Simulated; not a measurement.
**Molecular dynamics of AlSi₂₀H₁₀Cl₃**

input.yaml

```yaml
accuracy: low
crystal:
  lattice:
    - [7.67918, 0.0, 0.0]
    - [0.0, 7.67918, 0.0]
    - [0.0, 0.0, 20.254362]
  atoms:
    - { symbol: H, position: [0.409392, 0.0, 0.0493721] }
    - { symbol: H, position: [0.090608, 0.0, 0.0493721] }
    - { symbol: H, position: [0.909392, 0.0, 0.0493721] }
    - { symbol: H, position: [0.590608, 0.0, 0.0493721] }
    - { symbol: H, position: [0.409392, 0.5, 0.0493721] }
    - { symbol: H, position: [0.090608, 0.5, 0.0493721] }
    - { symbol: H, position: [0.909392, 0.5, 0.0493721] }
    - { symbol: H, position: [0.590608, 0.5, 0.0493721] }
    - { symbol: Si, position: [0.25, 0.0, 0.0921036] }
    - { symbol: Si, position: [0.75, 0.0, 0.0921036] }
    - { symbol: Si, position: [0.25, 0.5, 0.0921036] }
    - { symbol: Si, position: [0.75, 0.5, 0.0921036] }
    - { symbol: Si, position: [0.25, 0.25, 0.1591262] }
    - { symbol: Si, position: [0.75, 0.25, 0.1591262] }
    - { symbol: Si, position: [0.25, 0.75, 0.1591262] }
    - { symbol: Si, position: [0.75, 0.75, 0.1591262] }
    - { symbol: Si, position: [0.0, 0.25, 0.2261488] }
    - { symbol: Si, position: [0.5, 0.25, 0.2261488] }
    - { symbol: Si, position: [0.0, 0.75, 0.2261488] }
    - { symbol: Si, position: [0.5, 0.75, 0.2261488] }
    - { symbol: Si, position: [0.0, 0.0, 0.2931714] }
    - { symbol: Si, position: [0.5, 0.0, 0.2931714] }
    - { symbol: Si, position: [0.0, 0.5, 0.2931714] }
    - { symbol: Si, position: [0.5, 0.5, 0.2931714] }
    - { symbol: Si, position: [0.25, 0.0969069, 0.3582191] }
    - { symbol: Si, position: [0.75, 0.0969069, 0.3582191] }
    - { symbol: Si, position: [0.25, 0.4030931, 0.3404452] }
    - { symbol: Si, position: [0.75, 0.4030931, 0.3404452] }
    - { symbol: H, position: [0.25, 0.4689802, 0.407535] }
    - { symbol: H, position: [0.75, 0.4689802, 0.407535] }
    - { symbol: Al, position: [0.7581934, 0.4785402, 0.5828262] }
    - { symbol: Cl, position: [0.6731934, 0.2227324, 0.5981562] }
    - { symbol: Cl, position: [1.022223, 0.5328341, 0.5981562] }
    - { symbol: Cl, position: [0.5791639, 0.6800541, 0.5981562] }
basis:
  ecutwfc: 420.0
kpoints:
  mp_grid: { grid: [1, 1, 1] }
hamiltonian:
  xc: pbe
  pseudopotentials: { kind: paw, paw: { folder: soft_1 } }
scf:
  occupations: { method: fermi_dirac, width: 0.02 }
  lower_state_search: "off"
md:
  timestep: 0.5
  n_steps: 370
  ensemble: nve
  initial_velocities: zero
  seed: 279107
  initial_site_velocities:
    - { site: 30, velocity: [0.002445, 0.0, -0.002914] }
    - { site: 31, velocity: [0.002445, 0.0, -0.002914] }
    - { site: 32, velocity: [0.002445, 0.0, -0.002914] }
    - { site: 33, velocity: [0.002445, 0.0, -0.002914] }
  constraints: [{ sites: [0, 1, 2, 3, 4, 5, 6, 7, 8, 9, 10, 11] }]
```

Run as:

```bash
$ dft run input.yaml --threads 1 --pin off --max-ram 3072MiB --backend cpu --events-out ev --progress --plain --runs-dir out
```

It starts from an unrelaxed structure (largest force component 1.75 eV/Å).

Output, in part (step lines):

```
md step     0: t =     0.00 fs  T =    35.2 K  F+E_penalty+E_count = -16642.79533251 eV  E_kin = 0.099975 eV  conserved = -16642.69535720 eV  (12 SCF iters)
md step     1: t =     0.50 fs  T =    36.7 K  F+E_penalty+E_count = -16642.79985342 eV  E_kin = 0.104454 eV  conserved = -16642.69539914 eV  (5 SCF iters)
md step     2: t =     1.00 fs  T =    41.1 K  F+E_penalty+E_count = -16642.81249510 eV  E_kin = 0.116980 eV  conserved = -16642.69551477 eV  (6 SCF iters)
md step     3: t =     1.50 fs  T =    47.7 K  F+E_penalty+E_count = -16642.83143643 eV  E_kin = 0.135760 eV  conserved = -16642.69567612 eV  (7 SCF iters)
md step     4: t =     2.00 fs  T =    55.7 K  F+E_penalty+E_count = -16642.85412028 eV  E_kin = 0.158273 eV  conserved = -16642.69584727 eV  (7 SCF iters)
md step     5: t =     2.50 fs  T =    63.9 K  F+E_penalty+E_count = -16642.87780884 eV  E_kin = 0.181815 eV  conserved = -16642.69599426 eV  (4 SCF iters)
md step     6: t =     3.00 fs  T =    71.7 K  F+E_penalty+E_count = -16642.90010777 eV  E_kin = 0.204014 eV  conserved = -16642.69609350 eV  (3 SCF iters)
md step     7: t =     3.50 fs  T =    78.5 K  F+E_penalty+E_count = -16642.91933763 eV  E_kin = 0.223202 eV  conserved = -16642.69613557 eV  (3 SCF iters)
[... lines left out ...]
```

The steps, from the saved trajectory:

```csv
time (fs),T (K),potential energy less start (eV),conserved less start (meV/atom)
0,35,0.000,0.00
6,96,-0.173,-0.01
12,215,-0.512,-0.02
18,304,-0.766,-0.01
24,345,-0.881,-0.01
30,341,-0.870,-0.03
36,286,-0.715,-0.02
42,236,-0.572,-0.01
48,253,-0.619,-0.01
54,300,-0.753,-0.02
60,325,-0.826,-0.02
66,322,-0.815,-0.01
72,290,-0.725,-0.01
78,237,-0.576,-0.02
84,171,-0.387,-0.02
90,143,-0.308,-0.01
96,192,-0.448,-0.01
102,267,-0.661,-0.02
108,308,-0.776,-0.02
114,295,-0.739,-0.02
120,263,-0.648,-0.01
126,265,-0.655,-0.02
132,298,-0.748,-0.02
138,328,-0.834,-0.02
144,325,-0.824,-0.02
150,271,-0.672,-0.02
156,220,-0.527,-0.02
162,223,-0.534,-0.02
168,246,-0.601,-0.02
174,278,-0.692,-0.01
180,307,-0.774,-0.03
```

The run went to its last step. The conserved energy stayed within 0.03 meV per atom of its start (net change -0.014 meV per atom), so the integration is sound. A run of 0.18 ps of so small a system gives no equilibrium averages. Limits of this set-up: coarse k mesh, slab without dipole correction, no dispersion correction for a molecule that may bind weakly, low accuracy level.

Mean squared displacements from the first frame to the last: H 0.01 Å², Si 0.02 Å², Al 0.56 Å², Cl 0.60 Å².

Last frame:

```xyz
34
Lattice="7.6792 0.0000 0.0000 0.0000 7.6792 0.0000 0.0000 0.0000 20.2544" Properties=species:S:1:pos:R:3
H 3.144 0.000 1.000
H 0.696 0.000 1.000
H 6.983 0.000 1.000
H 4.535 0.000 1.000
H 3.144 3.840 1.000
H 0.696 3.840 1.000
H 6.983 3.840 1.000
H 4.535 3.840 1.000
Si 1.920 0.000 1.865
Si 5.759 0.000 1.865
Si 1.920 3.840 1.865
Si 5.759 3.840 1.865
Si 1.920 1.921 3.154
Si 5.760 1.903 3.161
Si 1.920 5.734 3.179
Si 5.760 5.738 3.171
Si 0.023 2.037 4.448
Si 3.818 2.037 4.451
Si 0.001 5.742 4.557
Si 3.841 5.744 4.558
Si -0.100 0.014 5.833
Si 3.943 0.014 5.835
Si -0.022 3.773 5.886
Si 3.870 3.775 5.898
Si 1.922 0.684 6.740
Si 5.761 0.554 7.303
Si 1.921 3.096 6.825
Si 5.769 2.981 6.914
H 1.910 3.385 8.381
H 5.801 3.510 8.301
Al 6.250 3.675 11.187
Cl 5.685 1.702 11.495
Cl 8.265 4.101 11.477
Cl 4.860 5.187 11.495
```

The run took 30 min on 1 thread of Arm Neoverse V1 (shared host), peak memory 0.85 GiB.
